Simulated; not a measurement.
Program: an electronic-structure code.

The input (input.yaml):

```yaml
crystal:
  periodic: [false, false, false]
  atoms:
    - { symbol: C, position_ang: [-1.922904, -1.175529, 0.571713] }
    - { symbol: Si, position_ang: [-0.095973, -1.663591, 0.726911] }
    - { symbol: S, position_ang: [1.18037, 0.133193, 1.280867] }
    - { symbol: C, position_ang: [1.854736, 1.002463, -0.30354] }
    - { symbol: Al, position_ang: [0.627101, 2.42643, 0.380558] }
    - { symbol: Si, position_ang: [0.448607, 1.181703, -1.638705] }
    - { symbol: H, position_ang: [-2.5303, -2.055988, 0.334004] }
    - { symbol: H, position_ang: [-2.281644, -0.75191, 1.514435] }
    - { symbol: H, position_ang: [-2.057129, -0.431796, -0.217599] }
    - { symbol: H, position_ang: [0.485201, -2.231373, -0.533194] }
    - { symbol: H, position_ang: [0.128141, -2.605438, 1.874951] }
    - { symbol: H, position_ang: [2.896536, 0.759368, -0.483111] }
    - { symbol: H, position_ang: [0.542797, 3.62522, 1.424799] }
    - { symbol: H, position_ang: [-0.33839, -0.05047, -2.017435] }
    - { symbol: H, position_ang: [1.041151, 1.786819, -2.885355] }
basis:
  gaussian: { orbitals: "6-31G" }
hamiltonian:
  xc: pbe0
  dispersion: d4
neb:
  order_check: false
  images: 1
  f_tol: 0.05
  max_iterations: 8
  climbing: true
  final_atoms:
    - { symbol: C, position_ang: [-1.4558739, -1.55255884, 0.01344051] }
    - { symbol: Si, position_ang: [0.0546462, -1.70469987, 1.13315436] }
    - { symbol: S, position_ang: [0.52914329, 0.52424065, 1.6196619] }
    - { symbol: C, position_ang: [0.77697572, 1.18153746, -0.07137556] }
    - { symbol: Al, position_ang: [1.7981067, 1.33687701, -1.60871849] }
    - { symbol: Si, position_ang: [-0.32193838, 2.36329141, -1.05821718] }
    - { symbol: H, position_ang: [-1.63240523, -2.48883965, -0.52473437] }
    - { symbol: H, position_ang: [-2.35114633, -1.30127817, 0.5878959] }
    - { symbol: H, position_ang: [-1.26135901, -0.75776469, -0.71550538] }
    - { symbol: H, position_ang: [1.3035591, -2.18061297, 0.45850661] }
    - { symbol: H, position_ang: [-0.17253292, -2.41994482, 2.43631356] }
    - { symbol: H, position_ang: [1.80347247, 0.35206462, 2.13249499] }
    - { symbol: H, position_ang: [3.16743544, 0.97966, -2.36031867] }
    - { symbol: H, position_ang: [-0.5682511, 3.76543585, -0.5264377] }
    - { symbol: H, position_ang: [-1.69153206, 1.85169301, -1.48686148] }
  initial_path:
    images:
      - { positions_ang: [[-1.922904, -1.175529, 0.571713], [-0.095973, -1.663591, 0.726911], [1.18037, 0.133193, 1.280867], [1.854736, 1.002463, -0.30354], [0.627101, 2.42643, 0.380558], [0.448607, 1.181703, -1.638705], [-2.5303, -2.055988, 0.334004], [-2.281644, -0.75191, 1.514435], [-2.057129, -0.431796, -0.217599], [0.485201, -2.231373, -0.533194], [0.128141, -2.605438, 1.874951], [2.896536, 0.759368, -0.483111], [0.542797, 3.62522, 1.424799], [-0.33839, -0.05047, -2.017435], [1.041151, 1.786819, -2.885355]] }
      - { positions_ang: [[-1.53909334, -1.77261326, -0.07166779], [-0.02886635, -1.75480158, 0.95114816], [0.57162648, 0.25745691, 1.41311809], [1.09783764, 0.69777688, -0.31267847], [1.80139083, 2.48247508, -0.42763542], [-0.3254137, 1.68717288, -1.13646183], [-1.94046068, -2.75850837, -0.19061223], [-2.31216361, -1.08655197, 0.42002069], [-1.35257961, -1.2859592, -1.03438085], [1.04445029, -2.45249765, 0.23776337], [-0.29995832, -2.46951146, 2.2283346], [2.09381744, 0.78475084, 1.01248816], [2.89059918, 3.61877053, -0.18880872], [-1.37922221, 2.30637275, -0.2704541], [-0.34366405, 1.6947686, -2.60087467]] }
      - { positions_ang: [[-1.4558739, -1.55255884, 0.01344051], [0.0546462, -1.70469987, 1.13315436], [0.52914329, 0.52424065, 1.6196619], [0.77697572, 1.18153746, -0.07137556], [1.7981067, 1.33687701, -1.60871849], [-0.32193838, 2.36329141, -1.05821718], [-1.63240523, -2.48883965, -0.52473437], [-2.35114633, -1.30127817, 0.5878959], [-1.26135901, -0.75776469, -0.71550538], [1.3035591, -2.18061297, 0.45850661], [-0.17253292, -2.41994482, 2.43631356], [1.80347247, 0.35206462, 2.13249499], [3.16743544, 0.97966, -2.36031867], [-0.5682511, 3.76543585, -0.5264377], [-1.69153206, 1.85169301, -1.48686148]] }
  n_images: 5
```

Run as:

```bash
$ dft run input.yaml --threads 2 --pin off --max-ram 3072MiB --backend cpu --events-out ev --progress --plain --runs-dir out
```

Q: What does the program answer?

A: The program refused the input.

```
Error: YAML parse error: error: line 51 column 3: unknown field `n_images`, expected one of images, spring, climbing, order_check, relax_end_points, f_tol, exx_force_gate, max_iterations, max_displacement, density_extrapolation, optimiser, initial_path, freeze_fraction, magnetization_jump, magnetization_bend, levels_near_fermi, parallel_images, constraints, final_atoms
  --> <input>:51:3
   |
49 |       - { positions_ang: [[-1.53909334, -1.77261326, -0.07166779], …
50 |       - { positions_ang: [[-1.4558739, -1.55255884, 0.01344051], [0…
51 |   n_images: 5
   |   ^ unknown field `n_images`, expected one of images, spring, climbing, order_check, relax_end_points, f_tol, exx_force_gate, max_iterations, max_displacement, density_extrapolation, optimiser, initial_path, freeze_fraction, magnetization_jump, magnetization_bend, levels_near_fermi, parallel_images, constraints, final_atoms
```

The PBE0-D4/6-31G path search behind this (15 atoms in its input) lasted 0.02 s of wall time on 2 threads of Arm Neoverse V1. The host was shared, and the program was a development build.
